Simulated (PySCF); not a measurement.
Compound: GaF4 (charge -1).
Z-matrix (Å and degrees, GFN2-xTB geometry), rows numbered from 1:
```
F 
Ga  1  1.7648
F   2  1.7648  1  109.47
F   2  1.7650  1  109.53  3  -120.01
F   2  1.7648  1  109.41  3   120.01
```

The closed-shell ground state was solved at several levels (PySCF, density fitting, gas phase). Relativistic effects, spin–orbit coupling among them, are left out although an element past zinc is present. No diffuse functions stand in pcJ-1 (pcSseg-1 on Ga) and pcSseg-1, which bears on an anion's orbital energies.

```json
{"level": "PBE0/pcSseg-1", "basis functions": "109", "total energy (Eh)": "-2323.6506", "HOMO (eV)": "-5.20", "LUMO (eV)": "5.46", "gap (eV)": "10.66"}
{"level": "B3LYP/pcJ-1 (pcSseg-1 on Ga)", "basis functions": "149", "total energy (Eh)": "-2324.3681", "HOMO (eV)": "-4.84", "LUMO (eV)": "5.14", "gap (eV)": "9.98"}
{"level": "CAM-B3LYP/def2-SVPD", "basis functions": "130", "total energy (Eh)": "-2324.0315", "HOMO (eV)": "-7.32", "LUMO (eV)": "4.23", "gap (eV)": "11.55"}
```

Question: Estimate the row for PBE0/def2-SVPD, a basis of 130 functions; the other rows only guide the guess.

Answer: Total energy -2323.3562 Eh, HOMO -5.71 eV, LUMO 3.77 eV, gap 9.48 eV.

Question: Over all these levels, which gives the widest orbital gap and which the narrowest?

Answer: CAM-B3LYP/def2-SVPD (range-separated hybrid) has the widest, 11.55 eV, and PBE0/def2-SVPD (global hybrid, 25 % exact exchange) the narrowest, 9.48 eV. The two share the basis. From the narrowest to the widest the HOMO moves by -1.61 eV and the LUMO by +0.46 eV.

Run times: 4 timed runs behind this (inputs of 5 atoms) needed 6.5 to 18 s of wall time each, on one thread of Arm Neoverse V1 (where recorded). Among them: PBE0/pcSseg-1 NMR shielding, 6.5 s; TDDFT PBE0/def2-SVPD, 9.1 s; TDDFT CAM-B3LYP/def2-SVPD, 9.5 s. Each time covers all that its run computed. Some hosts were shared with other jobs, which can slow a run.
